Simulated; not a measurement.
A nudged elastic band was laid between two geometries of BH3O2 + H4Si (11 atoms, charge 0, multiplicity 1).

The calculation used an electronic-structure code, RKS B3LYP-D4/6-31G*.

```json
{"movable images": "7", "climbing image": "yes", "spring": "5.0 eV/Å²", "optimiser": "quadratic models (default)", "start path": "through a guess of the saddle point", "force threshold": "0.05 eV/Å", "iteration limit": "60", "end points": "relaxed"}
```

Image 0:

```xyz
11
Properties=species:S:1:pos:R:3
B -0.479 -0.695 0.024
O -0.117 -1.628 0.955
H -0.875 -2.131 1.282
O 0.481 0.100 -0.527
H 1.357 -0.114 -0.166
H -1.610 -0.542 -0.337
Si 0.510 2.954 1.085
H 0.590 4.219 1.867
H 1.618 2.934 0.097
H -0.803 2.893 0.398
H 0.652 1.812 2.025
```

Image 8:

```xyz
11
Properties=species:S:1:pos:R:3
B 0.236 0.519 -0.306
O -0.410 -0.498 1.747
H -1.125 -0.015 2.190
O 1.503 0.002 -0.337
H 1.525 -0.860 -0.780
H -0.654 -0.017 -0.910
Si 0.019 2.360 0.521
H 0.959 2.568 1.667
H 0.240 3.488 -0.432
H -1.356 2.544 1.085
H 0.387 -0.289 2.260
```

(1) Which bonds break or form, and what moves?

(2) What energy profile does the band end with?

(3) What is the geometry of the highest image?

## Answers

(1) Bonds broken: B1–O2, Si7–H11. Bonds formed: B1–Si7, O2–H11. BH3O2 + H4Si becomes BH5OSi + H2O.

(2) The run converged. The highest image is number 4 of 0 to 8, 2.90 eV above the first end and 1.17 eV above the last; the last end lies 1.73 eV above the first. The profile has 2 maxima (images 4, 6) with wells between them (image 5): this band takes more than one step, which may be the mechanism or a detour left from its start path. Neighbouring images differ by up to 2.6 eV, so the band resolves the path poorly. A vibrational analysis at the climbing image gives one clearly imaginary mode, 1363i cm⁻¹: a first-order saddle point. The orbitals stay closed-shell, which can raise the energy where a bond breaks towards radicals; this wasn't checked here.

```csv
image,path coordinate (Å),energy (eV),B1–O2 (Å),Si7–H11 (Å),B1–Si7 (Å)
0,0.00,0.00,1.37,1.49,3.93
1,1.12,0.00,1.37,1.49,3.88
2,2.24,0.02,1.37,1.48,3.58
3,3.35,0.28,1.37,1.48,3.08
4,4.47,2.90,1.61,1.93,2.32
5,7.21,1.75,2.41,3.83,2.03
6,9.94,1.81,2.44,3.06,2.03
7,12.68,1.78,2.35,3.31,2.04
8,15.41,1.73,2.38,3.19,2.03
```

(3) 
```xyz
11
Properties=species:S:1:pos:R:3
B -0.267 0.149 0.162
O 0.296 -0.661 1.439
H -0.453 -1.055 1.924
O 0.456 -0.051 -0.994
H 1.411 -0.091 -0.842
H -1.458 0.105 0.089
Si 0.212 2.311 0.848
H -0.130 2.956 2.156
H 1.630 2.665 0.539
H -0.650 2.959 -0.179
H 0.279 0.517 1.561
```

Time of the run: 10 min on 2 threads of Arm Neoverse V2 (shared host), peak memory 0.16 GiB.
